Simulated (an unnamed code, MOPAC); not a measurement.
adamantane-like cage (HSn)3(isopropylSn)O6, neutral singlet in the gas phase. In the def2 sets core potentials replace the inner electrons of Sn.

Cartesian coordinates (Å):
```xyz
23

Sn     0.2628    -0.1138     0.2198
Sn     0.3535    -2.4604    -2.2908
Sn    -2.1431    -0.1188    -2.2413
Sn    -2.0923    -2.6149     0.1010
O      1.3245    -1.2614    -1.0328
O     -0.9820     0.8971    -0.9868
O     -0.9338    -1.4050     1.1766
O     -3.1417    -1.4024    -1.0851
O     -0.8388    -3.5603    -1.1297
O     -0.8864    -1.2597    -3.2904
H      1.3669    -3.3849    -3.2965
H     -3.1516     0.8490    -3.2107
H     -3.0577    -3.6642     1.0284
C      1.4071     1.2202     1.4868
C      2.1600     2.2177     0.6052
C      0.4678     1.8782     2.4983
H      2.1185     0.5565     2.0042
H      2.7585     2.8992     1.2351
H      1.4661     2.8361     0.0137
H      2.8472     1.7162    -0.0938
H     -0.2913     2.5005     1.9973
H     -0.0577     1.1371     3.1200
H      1.0432     2.5381     3.1714
```
Charge 0, multiplicity 1.

All levels are single points at this geometry (B3LYP-D3(BJ)/def2-SVP); Pople sets use spherical d functions. Orbital energies aren't observables, and empty levels follow the basis.

| level | HOMO (eV) | LUMO (eV) | gap (eV) | dipole (D) | vertical IE, Delta-SCF (eV) |
|---|---|---|---|---|---|
| B3LYP-D3(BJ)/def2-SVP in the unnamed code | -7.57 | -1.94 | 5.63 | 2.12 | – |
| CAM-B3LYP-D3(BJ)/def2-SVP in the unnamed code | -9.09 | -0.67 | 8.42 | 1.99 | – |
| PBE-D3(BJ)/def2-SVP in the unnamed code | -6.25 | -2.52 | 3.73 | 2.18 | – |
| AM1 in MOPAC | -8.44 | 0.27 | 8.71 | 0.30 | – |
| PM3 in MOPAC | -10.33 | -1.57 | 8.76 | 1.36 | – |
| PM6 in MOPAC | -10.04 | -0.67 | 9.37 | 0.78 | – |
| PM7 in MOPAC | -9.23 | 1.66 | 10.89 | 0.17 | – |

The unnamed code is a quantum-chemistry and plane-wave program.
